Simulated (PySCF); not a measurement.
Predicted microwave data (PBE0/pcSseg-1 in PySCF (dipole) on a GFN2-xTB geometry, gas phase) for one isomer of C7H16N2:

```
Rotational constants : A = 2866, B = 1150, C = 941.9 MHz
Dipole components    : |μa| = 1.68 D, |μb| = 0.42 D, |μc| = 0.04 D
Inertial defect      : -79.10 u·Å²
κ                    : -0.78
```

**Question.** Which structure is it? (One computed conformer of each.)
A. `[CH3:1][CH2:2][C@@H:3]([CH3:4])[N:5]1[CH2:6][CH2:7][CH2:8][NH:9]1` with C1–C2–C3–C4 -58°, C2–C3–N5–C6 174°, C3–N5–C6–C7 -130°, N5–C6–C7–C8 26°, C6–C7–C8–N9 -37°, C7–C8–N9–N5 35°
B. `[CH3:1][CH2:2][N:3]1[CH2:4][CH2:5][CH2:6][N:7]1[CH2:8][CH3:9]` with C1–C2–N3–C4 177°, C6–N7–C8–C9 84°, C2–N3–C4–C5 89°, N3–C4–C5–C6 19°, C4–C5–C6–N7 1°, C5–C6–N7–C8 103°
C. `[CH3:1][CH2:2][NH:3][N:4]1[CH2:5][CH2:6][CH2:7][CH2:8][CH2:9]1` with C1–C2–N3–N4 174°, C2–N3–N4–C5 85°, N3–N4–C5–C6 -174°, N4–C5–C6–C7 -59°, C5–C6–C7–C8 56°, C6–C7–C8–C9 -56°

**Answer.** A. It is CC[C@@H](C)N1CCCN1, an asymmetric top, point group C1. The candidates at the same level (rigid rotor, commonest isotopes):

```tsv
SMILES	A (MHz)	B (MHz)	C (MHz)	μa (D)	μb (D)	μc (D)	Δ (u·Å²)	point group	rotor
CC[C@@H](C)N1CCCN1	2866	1150	941.9	1.68	0.42	0.04	-79.10	C1	asymmetric top
CCNN1CCCCC1	3968	839.8	745.4	0.23	0.91	0.65	-51.21	C1	near-prolate asymmetric top
CCN1CCCN1CC	1877	1518	1023	0.15	1.35	0.23	-108.35	C1	asymmetric top
```

`CCN1CCCN1CC` has A 34 % too low; `CCNN1CCCCC1` has A 38 % too high. No structure here is proved a minimum.

Time and hardware: 3 timed runs behind this (PBE0/pcSseg-1 NMR shielding; inputs of 25 atoms) took 43 s to 2.4 min of wall time each, on one thread of Arm Neoverse V1 or Arm Neoverse V2 (where recorded). Some hosts were shared with other jobs.
